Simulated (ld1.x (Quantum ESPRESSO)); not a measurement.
**Pseudopotential generation for Rb: PAW, PBE, scalar-relativistic.**

Input for ld1.x (Quantum ESPRESSO) 7.5:

```
&input
   title='Rb', zed=37., rel=1, dft='PBE', iswitch=3,
   config='[Kr] 4d0 4f-2 5s0 5p0',
   nld=4, rlderiv=3.40, eminld=-5.0, emaxld=5.0, deld=0.02
 /
 &inputp
   pseudotype=3, lpaw=.true., tm=.true., lloc=-1, rcloc=2.75,
   nlcc=.true.,
   which_augfun='GAUSS', rmatch_augfun=2.00,
   file_pseudopw='Rb.UPF', file_wfcaegen='ae.wfc', file_wfcncgen='nc.wfc', file_beta='beta', file_chi='chi', file_wfcusgen='us.wfc'
 /
7
4S  1  0   2.00   0.00  2.45  2.70  0.0
5S  2  0   0.00   0.00  2.45  2.70  0.0
4P  2  1   6.00   0.00  2.25  2.40  0.0
5P  3  1   0.00   0.00  2.25  2.40  0.0
4D  3  2   0.00   0.00  2.30  3.15  0.0
4D  3  2   0.00   0.10  2.30  3.15  0.0
4F  4  3  -2.00  -0.15  1.80  2.45  0.0
 &test
   configts(1)='4s2 4p6 4d0 5s0 5p0'
 /
```

Command:

```bash
ld1.x < Rb.in > Rb.out
```

The program printed (shortened: banner, matrices, multipoles, cross overlaps and the repeated all-electron block are left out):

```
Program LD1 v.7.5

     !!!!!!!!!!!!!!!!!!! WARNING !!!!!!!!!!!!!!!!!!!!!!!
     Message from routine ld1_readin:
     US requires at least two energies per channel 4F
     !!!!!!!!!!!!!!!!!!!!!!!!!!!!!!!!!!!!!!!!!!!!!!!!!!!
     --------------------------- All-electron run ----------------------------

     Rb
     scalar relativistic calculation

     atomic number is 37.00
     dft =PBE   lsd =0 sic =0 latt =0  beta=0.20 tr2=1.0E-14
     Exchange-correlation= PBE
                           (   1   4   3   4   0   0   0)
     mesh =1219 r(mesh) = 100.89517 a.u. xmin = -7.00 dx = 0.01250
     1 Ry =  13.60569312 eV, c = 137.03599908

     n l     nl                  e(Ry)          e(Ha)          e(eV)
     1 0     1S 1( 2.00)     -1105.3909      -552.6954    -15039.6092
     2 0     2S 1( 2.00)      -148.0280       -74.0140     -2014.0231
     2 1     2P 1( 6.00)      -131.2708       -65.6354     -1786.0298
     3 0     3S 1( 2.00)       -22.3276       -11.1638      -303.7826
     3 1     3P 1( 6.00)       -16.9530        -8.4765      -230.6567
     4 0     4S 1( 2.00)        -2.7658        -1.3829       -37.6307
     4 1     4P 1( 6.00)        -1.5913        -0.7956       -21.6504
     3 2     3D 1(10.00)        -8.0660        -4.0330      -109.7435
     4 2     4D 1( 0.00)        -0.2750        -0.1375        -3.7416
     5 0     5S 1( 0.00)        -0.4445        -0.2222        -6.0474
     5 1     5P 1( 0.00)        -0.2643        -0.1322        -3.5966

     final scf error:  4.7E-15 reached in  39 iterations

     Etot =   -5962.091956 Ry,   -2981.045978 Ha,  -81118.393519 eV

     Ekin =    6106.177693 Ry,    3053.088847 Ha,   83078.779849 eV
     Encl =  -14353.429123 Ry,   -7176.714561 Ha, -195288.351904 eV
     Eh   =    2486.279532 Ry,    1243.139766 Ha,   33827.556326 eV
     Exc  =    -201.120058 Ry,    -100.560029 Ha,   -2736.377790 eV

     normalization and overlap integrals

     s(1S/1S) =  1.000000  <r> =   0.0403  <r2> =    0.0022  r(max) =   0.0264
     s(2S/2S) =  1.000000  <r> =   0.1778  <r2> =    0.0373  r(max) =   0.1498
     s(2P/2P) =  1.000000  <r> =   0.1551  <r2> =    0.0294  r(max) =   0.1196
     s(3S/3S) =  1.000000  <r> =   0.5105  <r2> =    0.2994  r(max) =   0.4500
     s(3P/3P) =  1.000000  <r> =   0.5187  <r2> =    0.3145  r(max) =   0.4444
     s(4S/4S) =  1.000000  <r> =   1.4534  <r2> =    2.4084  r(max) =   1.2543
     s(4P/4P) =  1.000000  <r> =   1.7144  <r2> =    3.4047  r(max) =   1.4213
     s(3D/3D) =  1.000000  <r> =   0.5253  <r2> =    0.3382  r(max) =   0.3922
     s(4D/4D) =  1.000000  <r> =   3.6665  <r2> =   16.6145  r(max) =   2.6224
     s(5S/5S) =  1.000000  <r> =   4.2902  <r2> =   20.8132  r(max) =   3.7681
     s(5P/5P) =  1.000000  <r> =   5.5869  <r2> =   35.6427  r(max) =   4.7783

     ------------------------ End of All-electron run ------------------------

     --------------------- Generating PAW atomic setup --------------------

      Generating local potential from pseudized AE potential:
      Matching radius rcloc =   2.7500

      Local pseudo, rcloc= 2.757 Estimated cut-off energy=     3.11 Ry

      Computing core charge for nlcc:

       r > 0.93 : true rho core
       r < 0.93 : rho core = a sin(br)/r    a=  13.85  b=   2.91

      Integrated core pseudo-charge :   5.70
      Wfc-us  4S rcutus= 2.689  Estimated cut-off energy=     7.76 Ry
      Wfc-us  5S rcutus= 2.689  Estimated cut-off energy=    16.01 Ry
      Wfc-us  4P rcutus= 2.373  Estimated cut-off energy=    14.64 Ry
      Wfc-us  5P rcutus= 2.373  Estimated cut-off energy=    25.41 Ry
      Wfc-us  4D rcutus= 3.124  Estimated cut-off energy=    11.47 Ry
      Wfc-us  4D rcutus= 3.124  Estimated cut-off energy=    12.95 Ry
      Wfc-us  4F rcutus= 2.433  Estimated cut-off energy=    23.78 Ry

     Required augmentation: GAUSS   radius:    2.000000
     Message from routine us2paw:
     GAUSS augmentation functions are ususally harder than BESSEL; use BESSEL instead unless you have discontinuity in local potential

     Estimated PAW energy = -239.549881 Ryd

     ------------------- End of pseudopotential generation -------------------

     Computing logarithmic derivative in   3.38838
     Computing logarithmic derivative in   3.38838
     Computing the partial wave expansion
     R is outside the sphere for l=    0 j= 0.00
     R is outside the sphere for l=    0 j= 0.00
     R is outside the sphere for l=    1 j= 0.00
     R is outside the sphere for l=    1 j= 0.00
     R is outside the sphere for l=    2 j= 0.00
     R is outside the sphere for l=    2 j= 0.00
     R is outside the sphere for l=    3 j= 0.00

     ---------------------- Testing the pseudopotential ----------------------

     Rb
     scalar relativistic calculation

     atomic number is 37.00   valence charge is  9.00
     dft = SLA  PW   PBX  PBC   lsd =0 sic =0 latt =0  beta=0.20 tr2=1.0E-14
     mesh =1219 r(mesh) = 100.89517 xmin = -7.00 dx = 0.01250

     n l     nl             e AE (Ry)        e PS (Ry)    De AE-PS (Ry)
     1 0     4S   1( 2.00)       -2.76580       -2.76580       -0.00000
     2 1     4P   1( 6.00)       -1.59127       -1.59127       -0.00000
     3 2     4D   1( 0.00)       -0.27500       -0.27500       -0.00000
     2 0     5S   1( 0.00)       -0.44447       -0.44447       -0.00000
     3 1     5P   1( 0.00)       -0.26435       -0.26435       -0.00000

     eps = 8.1E-16  iter =  3

     Etot =   -5962.091956 Ry,   -2981.045978 Ha,  -81118.393519 eV
     Etotps =  -239.549881 Ry,    -119.774940 Ha,   -3259.242167 eV

     Ekin =      74.992600 Ry,      37.496300 Ha,    1020.326308 eV
     Encl =    -148.491692 Ry,     -74.245846 Ha,   -2020.332396 eV
     Ehrt =      35.069270 Ry,      17.534635 Ha,     477.141725 eV
     Ecxc =    -201.120059 Ry,    -100.560030 Ha,   -2736.377804 eV
     (Ecc =     -10.166919 Ry,      -5.083460 Ha,    -138.327984 eV)

     ---------------------- End of pseudopotential test ----------------------
```

The ghost test of this file was not conclusive. Its overlap operator is not positive definite in a basis up to 400 Ry (lowest eigenvalue s -0.12), so the file is unfit for use: the generalised eigenproblem breaks down once the basis is large enough, and its test numbers describe a broken file.

Generation and configuration tests took about 2.6 s on one core of a shared server CPU.

Transferability test of the new file with ld1.x, input:

```
&input
   title='Rb', zed=37., rel=1, dft='PBE', iswitch=2,
   config='[Kr] 4d0 4f-2 5s0 5p0'
 /
 &test
   file_pseudo='Rb.UPF', nconf=8,
   configts(1)='4s2 4p6 4d0 5s0 5p0',
   configts(2)='4s2 4p6 4d0 5s1 5p0',
   configts(3)='4s2 4p6 4d0 5s0.5 5p0',
   configts(4)='4s2 4p6 4d0 5s0 5p1',
   configts(5)='4s2 4p5 4d0 5s1 5p0',
   configts(6)='4s1 4p6 4d0 5s1 5p0',
   configts(7)='4s2 4p6 4d0.5 5s0.5 5p0',
   configts(8)='4s2 4p6 4d1 5s0 5p0'
 /
```

```bash
ld1.x < Rb.test.in > Rb.test.out
```

Pseudopotential blocks of its output, shortened (energy terms left out; the distinct warnings before each block abridged to one line each):

```
     ---------------------- Testing the pseudopotential ----------------------

     n l     nl             e AE (Ry)        e PS (Ry)    De AE-PS (Ry)
     1 0     4S   1( 2.00)       -2.76580       -2.76580       -0.00000
     2 1     4P   1( 6.00)       -1.59127       -1.59127       -0.00000
     3 2     4D   1( 0.00)       -0.27500       -0.27500       -0.00000
     2 0     5S   1( 0.00)       -0.44447       -0.44447       -0.00000
     3 1     5P   1( 0.00)       -0.26435       -0.26435       -0.00000

     eps = 8.1E-16  iter =  3

     Etot =   -5962.091956 Ry,   -2981.045978 Ha,  -81118.393519 eV
     Etotps =  -239.549881 Ry,    -119.774940 Ha,   -3259.242167 eV

     ---------------------- End of pseudopotential test ----------------------

          ---------------------- Testing the pseudopotential ----------------------

     n l     nl             e AE (Ry)        e PS (Ry)    De AE-PS (Ry)
     1 0     4S   1( 2.00)       -2.34410       -2.34391       -0.00019
     2 1     4P   1( 6.00)       -1.17332       -1.17315       -0.00017
     3 2     4D   1( 0.00)        0.00026        0.00008        0.00018
     2 0     5S   1( 1.00)       -0.16400       -0.16400       -0.00000
     3 1     5P   1( 0.00)       -0.05503       -0.05502       -0.00001

     eps = 7.1E-15  iter = 14

     Etot =   -5962.397269 Ry,   -2981.198635 Ha,  -81122.547526 eV
     Etotps =  -239.855207 Ry,    -119.927603 Ha,   -3263.396338 eV
     dEtot_ae =      -0.305314 Ry
     dEtot_ps =      -0.305326 Ry,   Delta E=       0.000012 Ry

     ---------------------- End of pseudopotential test ----------------------

          ---------------------- Testing the pseudopotential ----------------------

     n l     nl             e AE (Ry)        e PS (Ry)    De AE-PS (Ry)
     1 0     4S   1( 2.00)       -2.53975       -2.53964       -0.00011
     2 1     4P   1( 6.00)       -1.36772       -1.36761       -0.00010
     3 2     4D   1( 0.00)       -0.12104       -0.12104        0.00000
     2 0     5S   1( 0.50)       -0.30291       -0.30292        0.00000
     3 1     5P   1( 0.00)       -0.16522       -0.16521       -0.00001

     eps = 6.2E-15  iter =  7

     Etot =   -5962.281266 Ry,   -2981.140633 Ha,  -81120.969215 eV
     Etotps =  -239.739197 Ry,    -119.869598 Ha,   -3261.817943 eV
     dEtot_ae =      -0.189310 Ry
     dEtot_ps =      -0.189316 Ry,   Delta E=       0.000006 Ry

     ---------------------- End of pseudopotential test ----------------------

          ---------------------- Testing the pseudopotential ----------------------

     n l     nl             e AE (Ry)        e PS (Ry)    De AE-PS (Ry)
     1 0     4S   1( 2.00)       -2.45002       -2.45004        0.00001
     2 1     4P   1( 6.00)       -1.27704       -1.27706        0.00002
     3 2     4D   1( 0.00)       -0.04535       -0.04535        0.00000
     2 0     5S   1( 0.00)       -0.21400       -0.21400       -0.00000
     3 1     5P   1( 1.00)       -0.09887       -0.09887        0.00000

     eps = 9.8E-16  iter =  9

     Etot =   -5962.285541 Ry,   -2981.142770 Ha,  -81121.027377 eV
     Etotps =  -239.743478 Ry,    -119.871739 Ha,   -3261.876185 eV
     dEtot_ae =      -0.193585 Ry
     dEtot_ps =      -0.193597 Ry,   Delta E=       0.000012 Ry

     ---------------------- End of pseudopotential test ----------------------

          ---------------------- Testing the pseudopotential ----------------------

     n l     nl             e AE (Ry)        e PS (Ry)    De AE-PS (Ry)
     1 0     4S   1( 2.00)       -3.17097       -3.16966       -0.00131
     2 1     4P   1( 5.00)       -1.95590       -1.95372       -0.00218
     3 2     4D   1( 0.00)       -0.48087       -0.48022       -0.00065
     2 0     5S   1( 1.00)       -0.59325       -0.59360        0.00035
     3 1     5P   1( 0.00)       -0.38903       -0.38881       -0.00023

     eps = 3.7E-15  iter = 14

     Etot =   -5960.843514 Ry,   -2980.421757 Ha,  -81101.407602 eV
     Etotps =  -238.302153 Ry,    -119.151077 Ha,   -3242.265967 eV
     dEtot_ae =       1.248442 Ry
     dEtot_ps =       1.247728 Ry,   Delta E=       0.000714 Ry

     ---------------------- End of pseudopotential test ----------------------

          Warning: n=1, l=0 expected 0 nodes, found 1
     Warning: n=2, l=1 expected 0 nodes, found 1
     ---------------------- Testing the pseudopotential ----------------------

     n l     nl             e AE (Ry)        e PS (Ry)    De AE-PS (Ry)
     1 0     4S   1( 1.00)       -3.22487       -3.22598        0.00110
     2 1     4P   1( 6.00)       -2.00050       -2.00049       -0.00001
     3 2     4D   1( 0.00)       -0.49760       -0.49679       -0.00081
     2 0     5S   1( 1.00)       -0.59803       -0.59810        0.00007
     3 1     5P   1( 0.00)       -0.39105       -0.39128        0.00022

     eps = 7.4E-15  iter = 28

     Etot =   -5959.623811 Ry,   -2979.811905 Ha,  -81084.812698 eV
     Etotps =  -237.081361 Ry,    -118.540680 Ha,   -3225.656237 eV
     dEtot_ae =       2.468145 Ry
     dEtot_ps =       2.468520 Ry,   Delta E=      -0.000375 Ry

     ---------------------- End of pseudopotential test ----------------------

          ---------------------- Testing the pseudopotential ----------------------

     n l     nl             e AE (Ry)        e PS (Ry)    De AE-PS (Ry)
     1 0     4S   1( 2.00)       -2.39984       -2.39976       -0.00008
     2 1     4P   1( 6.00)       -1.22870       -1.22861       -0.00008
     3 2     4D   1( 0.50)       -0.02851       -0.02852        0.00000
     2 0     5S   1( 0.50)       -0.19432       -0.19432        0.00001
     3 1     5P   1( 0.00)       -0.08104       -0.08104       -0.00000

     eps = 8.4E-15  iter = 11

     Etot =   -5962.315180 Ry,   -2981.157590 Ha,  -81121.430648 eV
     Etotps =  -239.773103 Ry,    -119.886551 Ha,   -3262.279255 eV
     dEtot_ae =      -0.223225 Ry
     dEtot_ps =      -0.223222 Ry,   Delta E=      -0.000003 Ry

     ---------------------- End of pseudopotential test ----------------------

          ---------------------- Testing the pseudopotential ----------------------

     n l     nl             e AE (Ry)        e PS (Ry)    De AE-PS (Ry)
     1 0     4S   1( 2.00)       -2.43391       -2.43391        0.00000
     2 1     4P   1( 6.00)       -1.26269       -1.26268       -0.00001
     3 2     4D   1( 1.00)       -0.04597       -0.04597       -0.00000
     2 0     5S   1( 0.00)       -0.21044       -0.21045        0.00000
     3 1     5P   1( 0.00)       -0.09738       -0.09737       -0.00000

     eps = 8.0E-15  iter = 13

     Etot =   -5962.232612 Ry,   -2981.116306 Ha,  -81120.307241 eV
     Etotps =  -239.690506 Ry,    -119.845253 Ha,   -3261.155469 eV
     dEtot_ae =      -0.140656 Ry
     dEtot_ps =      -0.140625 Ry,   Delta E=      -0.000031 Ry

     ---------------------- End of pseudopotential test ----------------------
```
